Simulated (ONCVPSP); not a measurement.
**Cutoff test, In (Z = 49), ONCV**

| Property | Result |
| --- | --- |
| Element | indium (In) |
| Generator | ONCVPSP 4.0.1 |
| Type | optimised norm-conserving Vanderbilt (ONCV) |
| Functional | PBE |
| Relativity | scalar-relativistic |
| Frozen core | [Kr] |
| Valence charge | 13 |
| Reference configuration | 4d10 5s2 5p1 |
| Partial waves | 5s: rc 2.25 bohr, ncon 3, nbas 8, qcut 2.5 1/bohr, 2 projectors, debl 1.8 Ha; 5p: rc 2.85 bohr, ncon 4, nbas 7, qcut 3 1/bohr, 3 projectors, debl 3.7 Ha; 4d: rc 1.45 bohr, ncon 4, nbas 9, qcut 12.9 1/bohr, 2 projectors, debl 1.1 Ha |
| Local potential | polynomial inside 1.15 bohr (lpopt 5, dvloc0 3 Ha) |
| Core correction | none |

For each optimised wave give the share of its norm inside rc, the residual kinetic energy above qcut (Ha) and the cutoffs (Ha) for errors of 10, 1, 0.1 and 0.01 mHa per electron.

```
         wave  norm inside rc  residual KE  10 mHa  1 mHa  0.1 mHa  0.01 mHa
           5s           0.400      5.2e-03     2.5   14.0     40.0      83.9
s projector 2           0.119      7.3e-02     4.9   17.4     43.7      53.1
           5p           0.327      2.0e-04     0.9    2.9      6.7      16.3
p projector 2           0.206      1.0e-01    11.9   23.1     26.8      34.6
p projector 3           0.138      1.5e+00    14.4   24.7     30.6      33.8
           4d           0.755      3.3e-09    33.4   43.7     52.8      61.1
d projector 2           0.059      2.5e-10    24.9   35.9     46.2      55.1
```

The occupied waves need 44 Ha and 53 Ha for 1 and 0.1 mHa. Note: ghosts flagged at negative energy: s at -55.0 eV; GHOST(+) flagged for p at 164.6 eV. A true bound ghost makes a file unfit for plane-wave use. 2 of 4 tests not solved or not reliable.

Time and hardware: the ONCVPSP run behind this took 4.9 s (wall time) on one thread (processor not recorded).
